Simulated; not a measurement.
Consider the formal exchange of groups at a Zn–N bond: `[NH2][Zn][NH2]` + acetaldehyde → `[NH2][Zn][CH2]C=O` + NH₃.

Gas-phase electronic energies from the program, PBE0-D4/def2-TZVP geometries. CCSD(T)/CBS is the MP2 limit (def2-TZVPP, def2-QZVPP) plus CCSD(T) − MP2 in def2-TZVPP, frozen cores. This one scheme is used for every species. DFT in def2-TZVPP. Scalar relativity is left out up to krypton. Each species was taken in one conformer, which may not be the lowest.

`[NH2][Zn][NH2]`:

```xyz
7

N    -0.460    1.418   -1.034
Zn    0.042   -0.003   -0.030
N     0.694   -1.435    0.867
H    -1.438    1.667   -1.043
H     0.082    2.267   -0.956
H     0.715   -2.323    0.387
H     0.364   -1.591    1.808
```

`CC=O`:

Cartesian coordinates in Å:
```
C 0.509 -0.394 -0.052
C -0.668 0.522 0.038
O -1.166 1.089 -0.895
H 1.313 -0.017 0.589
H 0.857 -0.481 -1.080
H 0.235 -1.379 0.340
H -1.081 0.659 1.062
```

`[NH2][Zn][CH2]C=O`:

```xyz
10

N    -1.564    1.809   -1.116
Zn   -0.350    0.761   -0.268
C     0.988   -0.230    0.754
C     0.738   -1.670    0.580
O     0.033   -2.349    1.287
H    -1.379    2.101   -2.064
H    -2.543    1.572   -1.039
H     1.969    0.061    0.371
H     0.867    0.072    1.797
H     1.240   -2.128   -0.303
```

NH₃:

```xyz
4

N    -0.221    0.051    0.167
H     0.165   -0.872    0.325
H    -0.471    0.105   -0.812
H     0.527    0.716    0.320
```

| level | ΔE (kJ/mol) |
| --- | --- |
| ωB97M-V | 9.3 |
| B2PLYP | 12.2 |
| PBE | 6.5 |
| HF/def2-TZVPP | 17.6 |
| MP2/def2-TZVPP | 8.9 |
| CCSD/def2-TZVPP | 12.3 |
| SCS-MP2/def2-QZVPP | 14.8 |
| CCSD/CBS(def2) | 14.0 |

What does CCSD(T)/CBS give? (Best estimate.)

The program gave: +11.6 kJ/mol. The listed levels differ from it by -2.3, 0.6, -5.1, 6.0, -2.7, 0.7, 3.2, 2.4 kJ/mol.

Largest T1 diagnostic among the species: 0.016.

In def2-TZVPP, CCSD(T) changes the Hartree–Fock value by −7.6 kJ/mol (the triples alone add −2.3 kJ/mol) and MP2 changes it by −8.6 kJ/mol. The D4 term adds −3.4 kJ/mol with B3LYP and −2.0 kJ/mol with PBE0; it sums over pairs of atoms, weighted by their polarisabilities, and B3LYP, whose exchange is more repulsive, gets the larger term.

B3LYP here is the variant with VWN-RPA as its local correlation; programs differ in this.

CCSD(T)/CBS has its own doubt, a few kJ/mol, so smaller differences from it don't rank the levels.

Wall-clock times of runs on species here (4 to 10 atoms): PBE0-D4/def2-TZVPP single point (4 runs), 0.46 to 2.8 s each on 2 to 4 threads; B97M-V/def2-TZVPP single point (3 runs), 1.2 to 4 s each on 2 to 4 threads; wB97M-V/def2-TZVPP single point (4 runs), 1.9 to 9 s each on 2 to 4 threads; CCSD(T)/def2-QZVPP single point, 10 s on 2 threads; PBE0-D4/def2-TZVP relaxation (4 runs), 2.4 to 46 s each on 2 to 4 threads; PBE0-D4/def2-TZVP vibrational analysis (3 runs), 7.5 to 37 s each on 2 to 4 threads. They ran on various AMD EPYC and Arm Neoverse processors (where recorded). Some hosts were shared, so the times are rough. The program was a development build.
